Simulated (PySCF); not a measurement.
Calculated properties of `Bc1ccccc1C`

Compound: C7H9B.
Bonds: B1–C2, C2–C3 (aromatic), C3–C4 (aromatic), C4–C5 (aromatic), C5–C6 (aromatic), C6–C7 (aromatic), C7–C8, C2–C7 (aromatic). Hydrogens: H9, H10 on B1; H11 on C3; H12 on C4; H13 on C5; H14 on C6; H15, H16, H17 on C8.

Some functional groups and rings: benzene ring and three-coordinate boron.

From PBE0-D3(BJ)/def2-SVP geometry optimisation, gas phase (PySCF):

```yaml
Point_group: Cs
Rotational_constants_A_B_C: 3.166, 2.230, 1.319 GHz
```

From B3LYP/def2-SVPD ground state and vertical TDDFT (core frozen in the response) (PySCF):

```yaml
Dipole_moment: 1.60 D
HOMO_energy: -7.03 eV
LUMO_energy: -2.22 eV
HOMO–LUMO_gap: 4.81 eV
Lowest_singlet_excitation: 4.14 eV (300 nm, f = 0.038)
Strongest_line_among_the_6_lowest_singlet_transitions: S2 at 4.87 eV (254 nm, f = 0.218)
Static_isotropic_polarisability: 98.7 au
Electronic_spatial_extent_⟨r²⟩_about_the_centre_of_nuclear_charge: 926 bohr²
```

Monoisotopic mass from the formula: 104.0797 u.

The principal polarisabilities are 59.3, 109.7 and 127.2 au; their mean is the isotropic value. No computed singlet falls in the visible range (750 to 380 nm, 1.65 to 3.26 eV); S1 lies 0.88 eV above its blue end. The rotational constants make it an asymmetric top with κ = (2B − A − C)/(A − C) = -0.01, midway between the prolate (−1) and oblate (+1) limits. The polarisability is 14.63 Å³ as a volume (1 au = 0.148185 Å³), or 1.76 au for each of the 56 electrons. With B = h/(8π²I), that is 505.379 GHz u Å² over I, the principal moments of inertia are 159.6, 226.7 and 383.2 u Å² (most abundant isotopes); the inertial defect Ic − Ia − Ib is -3.1 u Å² (zero for a rigid planar frame, negative otherwise). In atomic units the dipole is 0.63 e·bohr (1 au = 2.5417 D).

Wall times with 17 atoms in the input: TDDFT B3LYP/def2-SVPD, 50 s; PBE0-D3(BJ)/def2-SVP geometry optimisation, 57 s. They ran on one thread (processor not recorded). This isn't a like-for-like benchmark.
